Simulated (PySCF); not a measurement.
Problem. Give a PBE0-D3(BJ)/def2-SVP geometry of `PC/P=P\C1=CCCC1`.

Solution. 
```xyz
20
C6H11P3 angstrom
P      2.534    1.572   -0.155
C      2.311   -0.025    0.790
P      2.601   -1.537   -0.234
P      0.817   -2.209   -0.959
C     -0.469   -1.092   -0.326
C     -0.995   -1.059    0.912
C     -2.155   -0.108    1.003
C     -2.006    0.732   -0.274
C     -1.231   -0.163   -1.252
H      1.678    1.249   -1.252
H      3.716    1.203   -0.873
H      1.307   -0.001    1.240
H      3.053   -0.017    1.605
H     -0.671   -1.693    1.742
H     -3.106   -0.674    1.016
H     -2.147    0.501    1.922
H     -1.398    1.623   -0.049
H     -2.966    1.086   -0.679
H     -0.575    0.405   -1.931
H     -1.906   -0.758   -1.896
```

Any rigid rotation of these coordinates is as good. Atoms count from 1 in this order. The C–C distances run from 1.346 Å (C5=C6, drawn double) to 1.536 Å (C8–C9, drawn single), a spread of 0.190 Å. Of the pairs four or more bonds apart, C6···H12 is among the closest relative to their van der Waals radii: 2.56 Å, 88 % of the sum of Bondi's values. The C–P distances run from 1.817 Å (P4–C5, drawn single) to 1.869 Å (P1–C2, drawn single), a spread of 0.052 Å. P1 (phosphine phosphorus) is pyramidal (angles 97.6°, 97.1° and 92.9°, sum 287.6°, 0.80 Å off the plane of its three neighbours).

Bonds between heavy atoms (Å): P1–C2 1.869, C2–P3 1.849, P3=P4 2.039, P4–C5 1.817, C5=C6 1.346, C6–C7 1.503, C7–C8 1.536, C8–C9 1.536, C5–C9 1.517.

Method used: PySCF 2.14.0, PBE0-D3(BJ)/def2-SVP geometry optimisation, gas phase.

Point group: C1 (no symmetry element, even within 0.4 Å). No frequency check. One conformer, not necessarily the lowest (H–P1–C2–P3 52° and -42°, P1–C2–P3–P4 -95°, P3–P4–C5–C6 -77°, C5–C6–C7–C8 -15°, C6–C7–C8–C9 25°, C7–C8–C9–C5 -25°, P4–C5–C9–C8 -171°).

Timing: the PBE0-D3(BJ)/def2-SVP geometry optimisation behind this (20 atoms in its input) took 5 min on one thread (processor not recorded).
